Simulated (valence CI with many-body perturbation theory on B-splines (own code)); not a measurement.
# Cm XXXIII: magnetic and hyperfine properties of the levels

Computed by valence CI with perturbative core correlation (CI+MBPT): four valence electrons over a frozen Dirac-Fock core [Kr] 4d10 4f14, radial functions for each j: 11 s, 11 p, 9 d, 7 f, 5 g, 2 h, 1 i, with the one-electron correlation potential Σ1 (screened to all orders), the two-electron term Σ2, the three-electron term Σ3, Breit, model QED; selected single and double excitations, second order for the rest (own B-spline code, finite nucleus).

The last digits are not significant, and no measured levels were compared; by estimate large intervals hold to a few tenths of a per cent, small ones and those within an open d or f shell to about a per cent. The list stops below the first excitations out of the core.

A/g_I is the dipole constant over the nuclear g factor μ/I (μ in nuclear magnetons, uniformly magnetised nucleus), B/Q the quadrupole constant per barn. Both hold the static response of the core; the bare values leave it out. Large factors of s and p1/2 electrons are usually good to 5 to 10 %; those of open d and f shells near neutrality can be off by tens of per cent, and small factors of p3/2, d and f electrons come from cancelling terms and can be off by a factor of two or in sign, in half-filled shells by more. B is blank for J = 1/2, where it vanishes, and for nearly pure S terms. Energies count from the lowest level. Levels with J = 0 are left out.

Levels are named by their leading jj configuration (3d3/2^4 stands for four electrons in 3d with j = 3/2), which in mixed levels can hold well under half, so a name can repeat and another be missing.

| Level | E (cm⁻¹) | g | A/g_I (MHz) | A/g_I bare | B/Q (MHz/b) | B/Q bare |
| --- | --- | --- | --- | --- | --- | --- |
| (5s^2 5p1/2 5p3/2) J=1 | 728420 | 1.498 | -105000 | -103000 | 43100 | 40900 |
| (5s^2 5p1/2 5p3/2) J=2 | 750970 | 1.174 | 180000 | 172000 | 77600 | 73700 |
| (5s 5p1/2^2 5p3/2) J=2 | 1331500 | 1.544 | 463000 | 443000 | 79700 | 75600 |
| (5s 5p1/2^2 5p3/2) J=1 | 1406100 | 1.100 | -381000 | -368000 | 53900 | 51300 |
| (5s^2 5p3/2^2) J=2 | 1497400 | 1.321 | 38100 | 35000 | 8340 | 7970 |

Time and hardware: the run behind this took 1.7 min on one thread of Arm Neoverse V1. The host was shared with other jobs.
